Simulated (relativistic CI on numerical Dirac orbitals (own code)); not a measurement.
**What each ingredient does to the levels of Lv⁵⁵⁺**

Base calculation: Dirac-Coulomb-Breit CI, KLI orbitals optimised for each configuration, QED by a radiative potential, unscaled Slater integrals.

CI space (outside the closed core [Kr]): 4d10.4f14.5s, 4d10.4f14.5p, 4d10.4f14.5d, 4d10.4f13.5s2, 4d10.4f14.5f, 4d10.4f14.5g, 4d10.4f13.5s.5p, 4d9.4f14.5s2, 4d10.4f14.6s, 4d10.4f13.5s.5d, 4d10.4f14.6p, 4d9.4f14.5s.5p, 4d10.4f13.5s.5f, 4d10.4f14.6d, 4d10.4f13.5s.6s, 4d10.4f13.5s.5g. Double excitations out of closed p, d and f shells are left out; levels of such configurations are missing from the list, as are those of other unlisted configurations, and high levels can miss mixing partners.

The lowest level and the first level of each name with at least 55 % of one term (blank where a level has no safe partner in the second run):

| Level | Base (eV) | Shift (eV) |
| --- | --- | --- |
| 4d10.4f14.5s 2S_1/2 | 0.00 | 0.00 |
| 4d10.4f14.5p 2P°_1/2 | 122.23 | -0.07 |
| 4d10.4f13.5s2 2F°_7/2 | 431.82 | +0.35 |
| 4d10.4f13.5s2 2F°_5/2 | 477.75 | +0.54 |
| 4d10.4f14.5p 2P°_3/2 | 479.33 | -0.07 |
| 4d10.4f13.5s.5p 4G_5/2 | 586.73 | +0.29 |
| 4d10.4f14.5d 2D_3/2 | 663.90 | -0.25 |
| 4d10.4f14.5d 2D_5/2 | 722.59 | -0.24 |
| 4d10.4f13.5s.5p 4G_11/2 | 900.51 | +0.64 |
| 4d10.4f13.5s.5p 2D_3/2 | 902.95 | +0.66 |
| 4d10.4f13.5s.5p 4D_1/2 | 944.77 | +0.85 |
| 4d10.4f14.5f 2F°_5/2 | 944.84 | -0.41 |
| 4d10.4f13.5s.5p 4D_3/2 | 947.23 | +0.85 |
| 4d10.4f14.5f 2F°_7/2 | 961.74 | -0.41 |
| 4d9.4f14.5s2 2D_5/2 | 1001.94 | -0.59 |
| 4d10.4f14.6s 2S_1/2 | 1119.03 | -0.37 |
| 4d10.4f13.5s.5d 4H°_7/2 | 1136.97 | +0.58 |
| 4d10.4f13.5s.5d 4H°_13/2 | 1149.09 | +0.48 |
| 4d10.4f13.5s.5d 4G°_11/2 | 1153.79 | +0.48 |
| 4d10.4f13.5s.5d 4F°_9/2 | 1153.84 | +0.48 |

At this charge energies of transitions that change n are usually good to better than 1 %, and those within a shell (Δn = 0) to a few per cent.

Problem. One thing was changed in a second run, which moved the levels as shown. Which?
A. configuration mixing switched off
B. valence Slater integrals scaled by 0.9
C. Breit term removed
D. QED terms removed
E. one mean potential for all configurations

Solution. E. One mean potential for all configurations. One potential for all configurations removes the relaxation of the orbitals, which moves whole configurations and changes the integrals a little.

LS names give the leading component of a level, which can be under half, so a name can repeat, a term be missing and a line seem to break the LS rules.

Time and hardware: of two timed runs behind this, the shorter took 0.35 s of wall time and the longer 0.78 s, on one thread of Intel Xeon 6975P-C (Granite Rapids). The hosts were shared with other jobs.
